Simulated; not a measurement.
Og I, 118 electrons, occupied as [Rn] 5f14 6d10 7s2 7p6 (a chosen configuration; the ground configuration is not known). All-electron calculation, scalar-relativistic Kohn-Sham, SCAN, spin-polarised, spherical densities, finite nucleus; meta-GGA in the generalised Kohn-Sham scheme; Fermi nuclear charge, rms radius 6.14 fm (estimated from 0.836 A^(1/3) + 0.57 fm). Program: a radial shooting solver on a logarithmic mesh with Libxc functionals.

X-ray form factor f0, the Fourier transform of the density (f0(0) = 118):

| sin(theta)/lambda (1/angstrom) | f0 (electrons) |
|---|---|
| 0.05 | 116.283 |
| 0.1 | 111.874 |
| 0.15 | 106.245 |
| 0.2 | 100.493 |
| 0.25 | 95.058 |
| 0.3 | 90.008 |
| 0.4 | 80.921 |
| 0.5 | 73.042 |
| 0.6 | 66.294 |
| 0.8 | 55.608 |
| 1 | 47.609 |
| 1.25 | 40.177 |
| 1.5 | 34.739 |
| 2 | 26.969 |

Cost: the run behind this took 0.49 s on one thread (processor not recorded).
